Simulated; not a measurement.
## Strength of the Te–Si bond: C2H6SiTe → C2H3Te + SiH3

Species: C2H6SiTe `C=C[Te][SiH3]`, singlet; C2H3Te `C=C[Te]`, doublet; SiH3 (silyl radical) `[SiH3]`, doublet. 

Shapes, held fixed at every level: PBE0-D4/def2-TZVP. Flexible molecules stand in one conformer, not always the lowest. Programs: an electronic-structure code. The zero-point and thermal change to 298 K, harmonic and unscaled (PBE0-D4/def2-TZVP), is -9.9 kJ/mol.

Question: Estimate ΔH(298 K) of this reaction.

Answer: B2PLYP/def2-TZVPP gives ΔH(298 K) = +256.0 kJ/mol; the levels span +252.5 to +268.1. The median of the levels is +257.0. No measured value is set beside it here. Spin contamination: C2H3Te (⟨S²⟩ up to 0.92). Open shells run unrestricted unless RO is named. For atoms past krypton def2 sets carry core potentials with scalar relativity. Correlated rows may include outer-core shells of Te, which these sets cover unevenly. Core time is wall time times threads, on shared x86 and Arm servers, and rough.

```csv
level,kind,ΔH(298 K) (kJ/mol),core time (sum over the molecules)
PBE-D4/def2-TZVPP,GGA,+267.6,40 s
B3LYP-D4/def2-TZVPP,global hybrid,+257.0,61 s
BHLYP-D4/def2-TZVPP,global hybrid,+254.8,55 s
PBE0-D4/def2-TZVPP,global hybrid,+266.2,50 s
r2SCAN0-D4/def2-TZVPP,global hybrid,+252.5,86 s
wB97M-V/def2-TZVPP,range-separated hybrid,+268.1,3.5 min
B2PLYP/def2-TZVPP,double hybrid,+256.0,84 s
```

Timing: 24 timed runs behind this (inputs of 4 to 10 atoms) took 0.6 s to 3 min of wall time each (median 3.2 s), on 2 to 4 threads of AMD EPYC 7R13 (where recorded). For example: PBE-D4/def2-TZVPP single point (3 runs), 0.6 to 17 s each; PBE0-D4/def2-TZVP vibrational analysis (3 runs), 19 s to 3 min each. This isn't a like-for-like benchmark. Some hosts were shared with other jobs. The program was a development build.
